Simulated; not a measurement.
One step, several reactants

Four-centre ligand exchange: in every member these bonds form or tighten: F–H, N–Si; these break or loosen: F–Si, H–N. Only the spectator groups change.

Gas-phase electronic energies, without zero-point energy, by CCSD(T) at an estimated basis limit (MP2 extrapolated from triple and quadruple zeta, plus CCSD(T) − MP2 in triple zeta); the program, def2-TZVPP and QZVPP, frozen cores, on PBE0-D4/def2-TZVP structures. Extrapolation: Hartree–Fock as exp(−7.88 √X), correlation as X^−2.97. All energies, in kcal/mol, count from the separated reactants, without counterpoise correction; the start and end structures are the complexes reached by relaxing down from the saddle, and deeper ones may exist. Brackets give SMILES, or, where every atom is bracketed, only which atoms are joined. Steps whose reference was doubtful or whose search ended elsewhere are left out.

| reactants | products | start structure | saddle | end structure |
| --- | --- | --- | --- | --- |
| SiF₄ ([F][Si]([F])([F])[F]) + NH₃ | SiNH₂F₃ ([NH2][Si]([F])([F])[F]) + HF | -9.35 | 28.97 | 11.01 |
| SiH₃OF ([OH][SiH2][F]) + NH₃ | SiNH₅O ([NH2][SiH2][OH]) + HF | -3.62 | 25.74 | 10.02 |
| SiNH₄F ([NH2][SiH2][F]) + NH₃ | SiN₂H₆ ([NH2][SiH2][NH2]) + HF | -2.78 | ? | 11.28 |
| CH₅FSi ([CH3][SiH2][F]) + NH₃ | CH₇NSi ([CH3][SiH2][NH2]) + HF | -3.33 | 31.03 | 11.49 |
| CH₅N ([CH3][NH2]) + SiH₃F ([F][SiH3]) | CH₇NSi ([CH3][NH][SiH3]) + HF | -4.50 | 24.45 | 9.05 |

What is the height of the saddle for SiNH₄F ([NH2][SiH2][F]) + NH₃? (Judge from chemistry; the value comes from the calculation.)

The calculation gives: 25.97 kcal/mol relative to the separated reactants, between the members at 25.74 and 28.97; above its start structure the barrier is 25.97 − (-2.78) ≈ 28.75 kcal/mol.

This is the kind of exchange with an N–H group that builds nitride films in atomic layer and chemical vapour deposition.

No T1 diagnostic of these runs exceeds 0.013.

For scale, one of the runs: CCSD(T)/def2-TZVPP, 247 basis functions, launched by `dft run in.yaml --threads 4 --pin off --events-out ev --progress --plain --max-ram 9574MiB`. The run took 3.7 min on 4 CPU threads of an AMD EPYC (shared host), with 5.2 GiB of host memory at its peak.
